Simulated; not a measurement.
Trial structure: Se2Cl2, start arrangement: cis-bent; pre-relaxed with PBE0-D3(BJ)/def2-TZVP. The geometry shown is the pre-relaxed one.

```xyz
4

Se    -1.0435     0.0000    -1.2193
Se    -1.0435     0.0000     1.2193
Cl     1.0435     0.0000    -1.6603
Cl     1.0435     0.0000     1.6603
```
Charge 0, spin multiplicity 1.

**Question.** Where does a relaxation with frozen-core MP2/def2-TZVP, restricted take it?

**Answer.** After 5 energy evaluations the energy has fallen by 0.07 kcal/mol and the network of the start is kept, and the end is a cis-bent chain Cl–Se–Se–Cl. The end point (C2v): first-order saddle, 106i cm⁻¹. The lowest imaginary mode moves mainly Cl4, Cl3, Se2, Se1. The symmetry of the start probably held the run here.
Followed downhill from there, the structure relaxes by a further 16.4 kcal/mol and now the bonds are those of the previous point: a twisted (dihedral 86°) chain Cl–Se–Se–Cl (now against before: Se–Se 2.23 against 2.42 Å; Cl–Se 2.18 against 2.13 Å; Cl–Se–Se–Cl torsions 86° against 0°). The end point (C2): minimum.

Final geometry:
Distances (Å): Se1–Se2 2.229, Se1–Cl3 2.176, Se2–Cl4 2.176; angles (°): Se2–Se1–Cl3 104.9, Se1–Se2–Cl4 104.9.

Bonds are judged by distance (1.2 times the sum of covalent radii, 1.32 for bridging hydrogen, 1.5 where pieces are held stiffly; atoms across a flat four-ring of two O, N, S or halogen bridges, and doubly bridged s-block atoms, are not joined).
